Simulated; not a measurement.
Results of a calculation; reference values are marked as such.
Effect of the nuclear size on neutral francium, [Rn] 7s1. Code: a radial shooting solver on a logarithmic mesh with Libxc functionals. Model: Dirac Kohn-Sham, relativistic LDA (MacDonald-Vosko exchange, VWN5 correlation), spin-unpolarised, spherical densities, finite nucleus; Fermi nuclear charge, rms radius 5.6951 fm. The rms radius is varied about that value; shifts are against it.

| rms radius (fm) | total energy shift (eV) | density at nucleus (e/bohr^3) | 1s1/2 shift (meV) | 2s1/2 shift (meV) | 5p1/2 shift (meV) | 6s1/2 shift (meV) | 6p1/2 shift (meV) | 7s1/2 shift (meV) | 7p1/2 (empty) shift (meV) |
|---|---|---|---|---|---|---|---|---|---|
| 4.875 | -58.7 | 4.341e+06 | -22900 | -3660 | 0.275 | -7.83 | 0.824 | -0.406 | 0.274 |
| 5.4673 | -16.8 | 4.101e+06 | -6550 | -1050 | 0.077 | -2.24 | 0.235 | -0.116 | 0.078 |
| 5.6951 | 0 | 4.019e+06 | 0.000 | 0.000 | 0.000 | 0.000 | 0.000 | 0.000 | 0.000 |
| 6.219 | 39.9 | 3.846e+06 | 15600 | 2490 | -0.176 | 5.31 | -0.558 | 0.275 | -0.186 |
| 6.6917 | 77.3 | 3.709e+06 | 30200 | 4820 | -0.334 | 10.3 | -1.08 | 0.534 | -0.360 |

Slopes of the eigenvalues against <r^2> in GHz/fm^2, as finite differences over the two radii next to the reference (eigenvalue slopes, not the field-shift constants of lines): 1s1/2 609000, 2s1/2 97200, 5p1/2 -6.95, 6s1/2 208, 6p1/2 -21.8, 7s1/2 10.8, 7p1/2 (empty) -7.26.

Timing: 5 timed runs behind this took 0.22 s of wall time each, on one thread (processor not recorded).
